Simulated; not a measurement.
Values are calculated unless marked as measured or tabulated.
Dynamic dipole polarisability and lines of the fermium ion Fm21+, [Xe] 4f14 5d10 6s1. Level of theory: scalar-relativistic Kohn-Sham, LB94 model potential, spin-polarised, spherical densities, finite nucleus; open shells are filled with parallel spins first (spin-orbit coupling, left out, can overturn this in heavy ions); Fermi nuclear charge, rms radius of each element as measured or else 0.836 A^(1/3) + 0.57 fm (a radial shooting solver on a logarithmic mesh with Libxc functionals). Time-dependent linear response with the Hartree and adiabatic LDA kernel, continuum included through the Sternheimer equations, no spin-orbit coupling, so fine structure and intercombination lines are absent. Lines are the poles of the dipole polarisability below minus the highest occupied eigenvalue, found on a grid refined at the orbital gaps; the lowest seven at most are given, and weak or close lines can be missed. The first line takes the name of the lowest orbital gap if no other gap lies below it; otherwise a line is named after a gap within 0.6 % of it, if that gap stands alone.

photon energy (eV)  alpha (bohr^3)
0                           0.4839
22.984                      0.5151
53.629                      0.9369
84.274                      0.1241
114.92                      0.3881
145.56                      0.6901

Lines (eV, oscillator strength): 64.018 (19.37 nm, 6s-6p), f = 1.01; 154.90 (8.004 nm, unassigned), f = 0.0167; 155.88 (7.954 nm, unassigned), f = 0.359; 182.93 (6.778 nm, unassigned), f = 8.90; 196.68 (6.304 nm, unassigned), f = 3.62. Higher lines, where found, are left out when the end of the mesh affects them. Those listed give 95 % of the static polarisability (sum of f/w^2). Orbital energy gaps for comparison: 6s-6p 62.567 eV; 5d-5f down 152.27 eV; 5d-5f 152.53 eV; 5d-6p down 193.67 eV; 5d-6p 194.09 eV.

Cost: the calculation behind this took 26 s of wall time on one thread (processor not recorded).
